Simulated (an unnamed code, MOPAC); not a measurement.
Species: C2H2BCl2, charge 0, multiplicity 2. SMILES: C=[C]B(Cl)Cl

Atoms: C1, C2, B3, Cl4, Cl5, H6, H7. Bonds: C1-C2, C1-H6, C1-H7, C2-B3, B3-Cl4, B3-Cl5.

Bond lengths (Å) and angles (degrees) optimised at AM1 with MOPAC; HF/STO-3G with the unnamed code; HF/6-31G* with the unnamed code; PBE/6-31G* with the unnamed code; B3LYP/LANL2DZ with the unnamed code; MP2/6-31G* with the unnamed code, each started from the B3LYP-D3(BJ)/def2-TZVP structure (unnamed code) of the last column. A row stands for all coordinates that are equal there. 6-31G* holds six Cartesian d functions. No wavenumbers were computed at HF/STO-3G, PBE/6-31G*, B3LYP/LANL2DZ, MP2/6-31G*, so these may be saddle points.

| coordinate | AM1 | HF/STO-3G | HF/6-31G* | PBE/6-31G* | B3LYP/LANL2DZ | MP2/6-31G* | B3LYP-D3(BJ)/def2-TZVP |
|---|---|---|---|---|---|---|---|
| C1-C2 | 1.292 | 1.340 | 1.312 | 1.307 | 1.316 | 1.274 | 1.292 |
| C1-H6 | 1.103 | 1.087 | 1.079 | 1.101 | 1.093 | 1.090 | 1.089 |
| C2-B3 | 1.489 | 1.484 | 1.496 | 1.490 | 1.483 | 1.491 | 1.481 |
| B3-Cl4 | 1.707 | 1.784 | 1.764 | 1.774 | 1.814 | 1.751 | 1.763 |
| C1-C2-B3 | 180.0 | 180.0 | 180.0 | 180.0 | 180.0 | 180.0 | 180.0 |
| C2-B3-Cl4 | 119.6 | 120.8 | 120.7 | 120.3 | 120.7 | 120.1 | 120.2 |
| Cl4-B3-Cl5 | 120.8 | 118.4 | 118.7 | 119.4 | 118.6 | 119.8 | 119.6 |
| C2-C1-H6 | 122.6 | 121.8 | 121.6 | 122.2 | 121.9 | 122.1 | 122.0 |
| H6-C1-H7 | 114.8 | 116.4 | 116.9 | 115.6 | 116.1 | 115.9 | 116.1 |

Mean signed difference of all 6 bond lengths from B3LYP-D3(BJ)/def2-TZVP: AM1 -0.013 Å, HF/STO-3G 0.015 Å, HF/6-31G* 0.003 Å, PBE/6-31G* 0.012 Å, B3LYP/LANL2DZ 0.023 Å, MP2/6-31G* -0.005 Å.
